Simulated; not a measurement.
Species: Ag V. Configuration: [Ar] 3d10 4p6 4d7 5p2 (not the ground configuration).

Calculated with a radial shooting solver on a logarithmic mesh with Libxc functionals: scalar-relativistic Kohn-Sham, PBE, spin-polarised, spherical densities, point nucleus; open shells are filled with parallel spins first (spin-orbit coupling, left out, can overturn this in heavy ions).

Energy parts (Ry):
total: -10605.57304
kinetic: 11018.36792
electron-nucleus: -25399.27835
Hartree: 4067.47735
exchange-correlation: -292.13996

Orbitals (lengths in bohr, moments of r in powers of bohr; <r^-3> diverges for s and p1/2; r(90%) holds 90 % of the orbital's charge):
orbital  occ.  eigenvalue (Ry)  r(90%)  <r^-3>
1s up       1        -1867.919  0.0558       -
1s down     1        -1867.912  0.0558       -
2s up       1        -280.2021   0.208       -
2s down     1        -280.1419   0.208       -
2p up       3        -251.9566   0.192    3779
2p down     3        -251.9075   0.192    3779
3s up       1        -56.23474   0.542       -
3s down     1        -56.19925   0.542       -
3p up       3        -46.95937   0.552   676.9
3p down     3        -46.91865   0.552   676.6
3d up       5        -32.34733   0.546   92.54
3d down     5        -32.28819   0.545   92.52
4s up       0        -12.52503    1.27       -
4s down     0        -12.27957    1.27       -
4p up       3         -9.72269    1.39   124.2
4p down     3         -9.47274    1.39   124.8
4d up       5         -5.56510    1.69   12.67
4d down     2         -5.31204    1.69   12.72
4f up       0         -1.86817    3.26  0.6309
4f down     0         -1.63393    3.35  0.6136
5p up       2         -2.97304    3.27   22.26
5p down     0         -2.74920    3.29   21.98

The highest occupied level is 5p up at -40.450 eV. The configuration is held as typed, so some empty levels lie below it. Spin moment in Bohr magnetons: 5.

The run behind this needed 0.27 s of wall time on one thread (processor not recorded).
